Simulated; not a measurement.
Np0.3+, 92.7 electrons, occupied as [Xe] 4f(up 7, down 6.7) 5d10 5f4 6s2 6p6 6d1 7s2 (fractional occupations, a model configuration). Method: scalar-relativistic Kohn-Sham, BLYP, spin-polarised, spherical densities, finite nucleus; open shells are filled with parallel spins first (spin-orbit coupling, left out, can overturn this in heavy ions); Fermi nuclear charge, rms radius 5.7436 fm; computed with a radial shooting solver on a logarithmic mesh with Libxc functionals.

X-ray form factor f0, the Fourier transform of the density (f0(0) = 92.7):

sin(theta)/lambda (1/angstrom),f0 (electrons)
0.05,91.049
0.1,87.132
0.15,82.520
0.2,77.909
0.25,73.475
0.3,69.304
0.4,61.952
0.5,55.842
0.6,50.656
0.8,42.238
1,35.821
1.25,29.653
1.5,24.739
2,17.922

The calculation behind this needed 0.45 s (wall time) on one thread (processor not recorded).
